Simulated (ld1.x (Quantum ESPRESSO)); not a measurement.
Cutoff test, Md (Z = 101), TM

mendelevium, norm-conserving Troullier–Martins (Kleinman–Bylander form), made with ld1.x (Quantum ESPRESSO) 7.5 (PBE, scalar-relativistic). Core [Xe] 4f14 5d10, reference 5f13 6s2 6p6 6d0 7s1.5 7p0 (charge +0.5). Waves: 6s (bound): rc 1.75 bohr; 6p (bound): rc 1.80 bohr; 5f (bound): rc 1.00 bohr; 6d (bound, empty): rc 2.45 bohr. Local part: the d channel. Core correction: none.

Occupied shells without a wave of their own: 7s. They enter only through the test configuration that unscreens the potential.

The pseudo-atom Hamiltonian at the reference potential is diagonalised in spherical Bessel functions j_l(qr) that vanish at 20 bohr, with q² up to the cutoff. All-electron valence levels (Ry): 6s -4.8023, 7s -0.4983, 6p -2.1004, 7p -0.2100, 5f -0.6390, 6d -0.2243.

Q: How do the lowest levels (Ry) of each channel move with the cutoff, and are there ghosts?

A:

```tsv
cutoff (Ry)	s #1	s #2	s #3	p #1	p #2	f #1	f #2	d #1	Σ f·Δε (mRy)
8	-4.5571	-0.5475	-0.1099	-1.9948	-0.2032	0.0214	0.1210	-0.2077	9726.0
25	-4.7818	-0.5592	-0.1130	-2.0860	-0.2113	0.0214	0.1208	-0.2243	8711.1
50	-4.7996	-0.5595	-0.1130	-2.0988	-0.2119	0.0213	0.1204	-0.2243	8597.4
100	-4.8023	-0.5595	-0.1130	-2.1004	-0.2120	-0.2502	0.0221	-0.2243	5052.8
180	-4.8023	-0.5595	-0.1130	-2.1004	-0.2120	-0.6326	0.0217	-0.2243	81.2
400	-4.8023	-0.5595	-0.1130	-2.1004	-0.2120	-0.6388	0.0217	-0.2243	0.0
```

Result: no extra level below or beside the all-electron valence levels (s, p, f, d tested); 10 mRy is reached at 230 Ry and 1 mRy at 300 Ry.

The potential misses its own reference levels by up to 0.8 eV. Its largest configuration-test error is -1949 meV.

The calculation behind this took 3.9 s (wall time) on one thread (processor not recorded).
